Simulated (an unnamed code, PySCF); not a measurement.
Molecule: CH₅O₃Si (charge 0, doublet). It need not be the lowest isomer of its formula. 
Coordinates optimised at B3LYP-D3(BJ)/def2-TZVP (unnamed code):
SMILES: O[Si]([CH2])(O)O
```xyz
10

C      1.5363     0.5757    -0.8331
Si     0.0074     0.0152     0.0018
O     -0.5613    -1.3862    -0.6597
O     -1.0318     1.2767    -0.1179
O      0.1985    -0.3571     1.5905
H      1.6867     1.6014    -1.1477
H      2.3739    -0.0871    -1.0188
H     -0.6769    -1.4168    -1.6125
H     -1.8145     1.2584     0.4391
H      0.2671    -1.2899     1.8097
```
Charge 0, spin multiplicity 2.

Total electronic energies in hartree. Cores are frozen in the correlated levels unless marked. Open shells are spin-unrestricted. Spin-orbit coupling is left out. Non-relativistic. Basis-set limits of correlation are two-point, X^-3; Hartree-Fock from the larger set. The bracket is a focal-point correction in the basis named.

```json
[
 {"level": "HF/STO-3G", "program": "unnamed code", "energy (Eh)": "-547.45372"},
 {"level": "HF/cc-pV(Q+d)Z", "program": "unnamed code", "energy (Eh)": "-554.59370"},
 {"level": "revPBE-D3(BJ)/def2-TZVPD", "program": "unnamed code + dftd3", "energy (Eh)": "-556.38202"},
 {"level": "PBE0/def2-TZVP", "program": "unnamed code", "energy (Eh)": "-556.10641"},
 {"level": "TPSSh/def2-TZVPD", "program": "PySCF", "energy (Eh)": "-556.53141"},
 {"level": "r2SCANh/def2-TZVPD", "program": "unnamed code", "energy (Eh)": "-556.35184"},
 {"level": "r2SCAN0-D4/def2-TZVPD", "program": "unnamed code + dftd4", "energy (Eh)": "-556.33043"},
 {"level": "r2SCAN0/def2-TZVPD", "program": "unnamed code", "energy (Eh)": "-556.32834"},
 {"level": "RI-MP2/CBS(cc-pV(T+d)Z,cc-pV(Q+d)Z)+[CCSD(T)-MP2]/cc-pV(T+d)Z", "program": "unnamed code", "energy (Eh)": "-555.7693"}
]
```

Totals of different functionals don't rank their quality; only differences between species are comparable.
